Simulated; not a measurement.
Reaction (cleavage of the Zn–Ga bond): `CO[CH2][GaH][ZnH]` + CH₃NH₂ → `C[NH][ZnH]` + `CO[CH2][GaH2]`

Program: an electronic-structure code. Geometries: PBE0-D4/def2-TZVP. ΔE: electronic, gas phase. CCSD(T)/CBS adds triple-zeta CCSD(T) − MP2 to the extrapolated MP2 energy (def2 sets, frozen cores). Functionals use def2-TZVPP. For Ga outer-core shells are correlated without core-valence functions, which leaves a few kJ/mol of doubt a bond. Scalar relativity is left out up to krypton. Each species was taken in one conformer, which may not be the lowest.

`CO[CH2][GaH][ZnH]`:

Cartesian coordinates in Å:
```
C -0.604 -0.190 1.586
O 0.737 -0.099 1.221
C 1.024 -0.866 0.068
Ga 0.371 -0.077 -1.660
Zn -0.709 2.124 -1.755
H -0.761 0.445 2.459
H -0.888 -1.223 1.836
H -1.269 0.153 0.774
H 0.683 -1.906 0.196
H 2.117 -0.915 -0.011
H 0.718 -0.970 -2.927
H -1.417 3.523 -1.788
```

CH₃NH₂:

```xyz
7

C    -0.039   -0.084    0.561
N     0.117    0.440   -0.785
H    -0.250   -1.161    0.625
H    -0.852    0.445    1.063
H     0.870    0.112    1.134
H    -0.719    0.278   -1.331
H     0.874   -0.030   -1.266
```

`C[NH][ZnH]`:

Cartesian coordinates in Å:
```
C 0.259 0.973 -0.409
N -0.523 -0.212 -0.144
Zn -0.080 -1.644 0.870
H -0.231 1.892 -0.058
H 1.223 0.920 0.103
H 0.479 1.107 -1.477
H -1.417 -0.185 -0.606
H 0.289 -2.850 1.721
```

`CO[CH2][GaH2]`:

Cartesian coordinates in Å:
```
C -0.364 -1.385 -1.120
O -0.345 -0.076 -0.616
C 0.353 0.036 0.615
Ga 0.137 1.989 0.949
H -0.918 -1.373 -2.059
H 0.655 -1.751 -1.307
H -0.857 -2.071 -0.419
H 1.398 -0.282 0.499
H -0.109 -0.600 1.383
H -1.158 2.514 1.667
H 1.210 3.000 0.408
```

CCSD(T)/CBS gives +0.34 eV.

(1) Another level gave +0.36 eV. Which?
A. LC-ωPBE/def2-TZVPP
B. PBE0-D4/def2-TZVPP
C. BLYP/def2-TZVPP
D. CCSD/def2-TZVPP

Largest T1 diagnostic among the species: 0.015.

## Answers

(1) C. BLYP 0.36, LC-ωPBE 0.22, CCSD/def2-TZVPP 0.29, PBE0-D4 0.43 eV.

Leaving LDA and LC-ωPBE aside and taking each functional with its dispersion term where it has one, the values, not all of them listed here, spread over 0.16 eV, from CAM-B3LYP-D4 to HSE06-D4. LDA lies −0.08 eV from PBE without D4. In def2-TZVPP, CCSD(T) changes the Hartree–Fock value by −0.05 eV (the triples alone add −0.00 eV) and MP2 by −0.14 eV.

Wall-clock times of runs on species here (7 to 12 atoms): PBE0-D4/def2-TZVPP single point (4 runs), 1.1 to 2.9 s each on 2 to 4 threads, plus one NVIDIA H100 GPU for one of the runs; CAM-B3LYP-D4/def2-TZVPP single point (4 runs), 1.4 to 3.4 s each on 2 to 4 threads, plus one NVIDIA H100 GPU for one of the runs; PBE0-D4/def2-TZVP relaxation (4 runs), 4.4 to 36 s each on 2 to 4 threads, plus one NVIDIA H100 GPU for one of the runs; CCSD(T)/def2-TZVPP single point (2 runs), 7 s to 2.7 min each on 2 to 4 threads. They ran on various AMD EPYC, Arm Neoverse and Intel Xeon processors (where recorded). Some hosts and some GPUs were shared with other jobs. The program was a development build.
